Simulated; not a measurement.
Values are calculated unless marked as measured or tabulated.
Species: Hg63+. Configuration: [Ne] 3s2 3p5 (the NIST ground configuration).

Level of theory: Dirac Kohn-Sham, revPBE, spin-unpolarised, spherical densities, point nucleus; open shells are shared between the two j in proportion to 2j + 1 (a radial shooting solver on a logarithmic mesh with Libxc functionals).

Energy parts (eV):
total: -413769.54
kinetic: 492989.80
electron-nucleus: -943437.10
Hartree: 41922.42
exchange-correlation: -5244.65

Orbitals (lengths in bohr, moments of r in powers of bohr; <r^-3> diverges for s and p1/2; r(max) is where P^2 peaks; r(90%) holds 90 % of the orbital's charge):
orbital     occ.  eigenvalue (eV)  <r^-3>   r(max)  <1/r>  r(90%)
1s1/2          2        -88120.93       -  0.01021  97.70  0.0303
2s1/2          2        -19615.91       -  0.05908  24.29   0.107
2p1/2          2        -19068.66       -  0.04342  24.17  0.0939
2p3/2          4        -17084.63   21890  0.05080  19.60   0.105
3s1/2          2        -7741.855       -   0.1600  9.612   0.246
3p1/2    1.66667        -7535.516       -   0.1484  9.520   0.236
3p3/2    3.33333        -7015.543    6121   0.1615  8.284   0.253
3d3/2          0        -6740.452    1103   0.1234  8.147   0.223
3d5/2          0        -6620.552   912.3   0.1270  7.867   0.227
4s1/2          0        -4076.901       -   0.3204  4.992   0.447

The highest occupied level is 3p3/2 at -7015.5 eV. Summed over all electrons, <r^2> = 0.2654 bohr^2, which gives a Langevin (diamagnetic) susceptibility term of -0.21 x 10^-6 cm^3/mol. For comparison, the ionisation energy in NIST's Atomic Spectra Database is 7066 eV (theoretical). In exact Kohn-Sham theory the highest level is minus the ionisation energy, but local and semilocal functionals leave it too shallow, through self-interaction and a potential that decays too fast; potentials with the right tail come closer. The density falls to 0.001 e/bohr^3 at r = 0.53 bohr.

Beside tabulated values, note that spin-unpolarised runs miss the spin-polarisation part of the exchange energy of open shells.

The run behind this took 0.05 s (wall time) on one thread (processor not recorded).
